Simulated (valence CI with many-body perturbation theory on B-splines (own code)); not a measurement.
## E1 transitions of At72+

Method: valence CI with perturbative core correlation (CI+MBPT): three valence electrons over a frozen Dirac-Fock core [Ne], radial functions for each j: 11 s, 11 p, 10 d, 8 f, 5 g, 2 h, with the one-electron correlation potential Σ1, the two-electron term Σ2, the three-electron term Σ3, Breit, model QED; selected CI, second order for the rest, scaled by the run's own slope (own B-spline code, finite nucleus).

No measured spectrum was set against this ion. As an estimate, large intervals hold to a few tenths of a per cent, small ones and those within an open d or f shell to about a per cent.

Lines 51 to 100 of 579 in falling wavelength, among levels below 37395 × 10³ cm⁻¹, chosen from the strongest by gf and those to the six lowest levels. Wavelengths and rates use the calculated energies. Electric multipoles are in the length gauge, E1 and E2 with the static RPA response of the core. Weak lines are less certain than strong ones. Lines between different terms over intervals too small for the method are left out, as are lines whose strength nearly cancels. The highest levels of a list are the least certain.

Levels are named by their leading jj configuration (3d3/2^4 stands for four electrons in 3d with j = 3/2), which in mixed levels can hold well under half, so a name can repeat and another be missing. Letters in brackets count levels of one name in rising energy.

| λ vac (Å) | Upper | Lower | A (s⁻¹) | S (a.u.) |
| --- | --- | --- | --- | --- |
| 42.05 | (3s 3p1/2 3d3/2) J=3/2 [b] | (3s 3p1/2 3p3/2) J=5/2 | 8.72e+09 | 1.28e-03 |
| 40.54 | (3s 3p1/2 3d3/2) J=1/2 | (3s 3p1/2 3p3/2) J=3/2 [a] | 7.79e+09 | 5.13e-04 |
| 39.09 | (3s 3p1/2 3d3/2) J=3/2 [b] | (3s 3p1/2 3p3/2) J=3/2 [a] | 1.77e+09 | 2.08e-04 |
| 34.15 | (3p3/2 3d5/2^2) J=5/2 [a] | (3p3/2^2 3d5/2) J=3/2 | 1.24e+11 | 1.46e-02 |
| 32.80 | (3p1/2 3d5/2^2) J=9/2 | (3s 3d3/2 3d5/2) J=7/2 [a] | 7.20e+10 | 1.25e-02 |
| 32.76 | (3s 3p3/2 3d5/2) J=3/2 [a] | (3s 3p3/2^2) J=3/2 | 1.61e+11 | 1.12e-02 |
| 32.55 | (3d5/2^3) J=3/2 | (3p3/2 3d5/2^2) J=3/2 [b] | 3.20e+11 | 2.18e-02 |
| 32.48 | (3d5/2^3) J=9/2 | (3p3/2 3d5/2^2) J=7/2 [b] | 6.76e+11 | 1.14e-01 |
| 32.42 | (3s 3d5/2^2) J=5/2 | (3s 3p3/2 3d5/2) J=3/2 [b] | 1.32e+11 | 1.33e-02 |
| 32.29 | (3s 3p1/2 3d5/2) J=5/2 [a] | (3s 3p1/2 3p3/2) J=3/2 [b] | 2.42e+09 | 2.41e-04 |
| 32.14 | (3d3/2 3d5/2^2) J=7/2 [a] | (3p3/2 3d3/2 3d5/2) J=5/2 [c] | 2.51e+11 | 3.29e-02 |
| 31.99 | (3s 3d5/2^2) J=9/2 | (3s 3p3/2 3d5/2) J=7/2 [b] | 1.57e+11 | 2.54e-02 |
| 31.87 | (3d3/2 3d5/2^2) J=5/2 [a] | (3p3/2 3d3/2 3d5/2) J=3/2 [c] | 1.16e+11 | 1.12e-02 |
| 31.80 | (3s 3d5/2^2) J=7/2 | (3s 3p3/2 3d5/2) J=5/2 [b] | 6.60e+11 | 8.38e-02 |
| 31.53 | (3d3/2 3d5/2^2) J=9/2 | (3p3/2 3d3/2 3d5/2) J=7/2 [c] | 5.47e+11 | 8.47e-02 |
| 31.46 | (3d3/2 3d5/2^2) J=7/2 [b] | (3p3/2 3d3/2 3d5/2) J=5/2 [d] | 2.97e+11 | 3.65e-02 |
| 31.44 | (3d5/2^3) J=5/2 | (3p3/2 3d5/2^2) J=3/2 [b] | 5.32e+11 | 4.90e-02 |
| 31.25 | (3d3/2 3d5/2^2) J=11/2 | (3p3/2 3d3/2 3d5/2) J=9/2 [b] | 7.11e+11 | 1.29e-01 |
| 31.23 | (3s 3d5/2^2) J=3/2 | (3s 3p3/2 3d5/2) J=5/2 [b] | 1.57e+11 | 9.44e-03 |
| 31.22 | (3s 3d3/2 3d5/2) J=3/2 [b] | (3s 3p3/2 3d3/2) J=1/2 [b] | 1.63e+11 | 9.78e-03 |
| 31.18 | (3p3/2 3d5/2^2) J=11/2 | (3p3/2^2 3d5/2) J=9/2 | 3.04e+11 | 5.46e-02 |
| 31.18 | (3s 3d3/2 3d5/2) J=5/2 [b] | (3s 3p3/2 3d3/2) J=5/2 [b] | 1.38e+11 | 1.24e-02 |
| 31.18 | (3s 3d3/2 3d5/2) J=7/2 [b] | (3s 3p3/2 3d3/2) J=5/2 [b] | 4.18e+11 | 5.00e-02 |
| 31.14 | (3d5/2^3) J=3/2 | (3p3/2 3d5/2^2) J=5/2 [b] | 1.72e+11 | 1.02e-02 |
| 31.14 | (3d5/2^3) J=3/2 | (3p3/2 3d5/2^2) J=3/2 [a] | 2.41e+11 | 1.44e-02 |
| 31.08 | (3p1/2 3d5/2^2) J=7/2 | (3p1/2 3p3/2 3d5/2) J=5/2 [b] | 6.28e+11 | 7.45e-02 |
| 31.07 | (3p1/2 3d5/2^2) J=5/2 | (3p1/2 3p3/2 3d5/2) J=3/2 [b] | 1.77e+11 | 1.57e-02 |
| 31.06 | (3s 3d5/2^2) J=3/2 | (3s 3p3/2 3d5/2) J=3/2 [b] | 2.64e+11 | 1.56e-02 |
| 31.04 | (3p1/2 3d3/2 3d5/2) J=7/2 [a] | (3p1/2 3p3/2 3d3/2) J=7/2 | 8.13e+10 | 9.61e-03 |
| 30.97 | (3d3/2 3d5/2^2) J=5/2 [a] | (3p3/2 3d3/2 3d5/2) J=3/2 [b] | 4.83e+11 | 4.25e-02 |
| 30.94 | (3p1/2 3d5/2^2) J=3/2 | (3p1/2 3p3/2 3d5/2) J=1/2 | 1.87e+11 | 1.09e-02 |
| 30.91 | (3p3/2 3d5/2^2) J=7/2 [b] | (3p3/2^2 3d5/2) J=5/2 [b] | 1.07e+12 | 1.25e-01 |
| 30.85 | (3p3/2 3d3/2 3d5/2) J=7/2 [b] | (3p3/2^2 3d3/2) J=7/2 | 2.52e+11 | 2.92e-02 |
| 30.84 | (3d3/2 3d5/2^2) J=5/2 [b] | (3p3/2 3d3/2 3d5/2) J=3/2 [c] | 2.75e+11 | 2.39e-02 |
| 30.65 | (3d3/2^2 3d5/2) J=5/2 [a] | (3p3/2 3d3/2^2) J=5/2 | 1.62e+11 | 1.39e-02 |
| 30.65 | (3p1/2 3p3/2 3d5/2) J=3/2 [a] | (3p1/2 3p3/2^2) J=3/2 | 2.44e+11 | 1.39e-02 |
| 30.64 | (3d3/2 3d5/2^2) J=5/2 [a] | (3p3/2 3d3/2 3d5/2) J=5/2 [c] | 1.45e+11 | 1.24e-02 |
| 30.63 | (3s 3p1/2 3d5/2) J=3/2 | (3s 3p1/2 3p3/2) J=1/2 | 3.95e+11 | 2.24e-02 |
| 30.50 | (3s 3p1/2 3d5/2) J=5/2 [a] | (3s 3p1/2 3p3/2) J=5/2 | 1.65e+10 | 1.39e-03 |
| 30.46 | (3p3/2 3d3/2 3d5/2) J=3/2 [a] | (3p3/2^2 3d3/2) J=3/2 [a] | 1.86e+11 | 1.04e-02 |
| 30.43 | (3d3/2 3d5/2^2) J=9/2 | (3p3/2 3d3/2 3d5/2) J=7/2 [b] | 6.74e+10 | 9.37e-03 |
| 30.42 | (3p3/2 3d3/2 3d5/2) J=5/2 [b] | (3p3/2^2 3d3/2) J=3/2 [a] | 3.25e+11 | 2.71e-02 |
| 30.39 | (3s 3d3/2 3d5/2) J=1/2 | (3s 3p3/2 3d3/2) J=1/2 [b] | 4.53e+11 | 1.25e-02 |
| 30.36 | (3d3/2 3d5/2^2) J=7/2 [a] | (3p3/2 3d3/2 3d5/2) J=5/2 [b] | 2.19e+11 | 2.41e-02 |
| 30.32 | (3p1/2 3d5/2^2) J=9/2 | (3p1/2 3p3/2 3d5/2) J=7/2 [b] | 4.37e+11 | 6.01e-02 |
| 30.29 | (3p3/2 3d5/2^2) J=5/2 [b] | (3p3/2^2 3d5/2) J=3/2 | 3.49e+11 | 2.87e-02 |
| 30.26 | (3p3/2 3d3/2 3d5/2) J=3/2 [c] | (3p3/2^2 3d3/2) J=3/2 [b] | 3.47e+11 | 1.90e-02 |
| 30.18 | (3s 3d3/2 3d5/2) J=5/2 [b] | (3s 3p3/2 3d3/2) J=3/2 [b] | 2.84e+11 | 2.31e-02 |
| 30.14 | (3d3/2 3d5/2^2) J=7/2 [b] | (3p3/2 3d3/2 3d5/2) J=9/2 [b] | 1.41e+11 | 1.52e-02 |
| 30.13 | (3d5/2^3) J=5/2 | (3p3/2 3d5/2^2) J=5/2 [b] | 6.45e+11 | 5.22e-02 |

Run time: the run behind this took 67 s on one thread of Arm Neoverse V1. The host was shared with other jobs, which can slow a run.
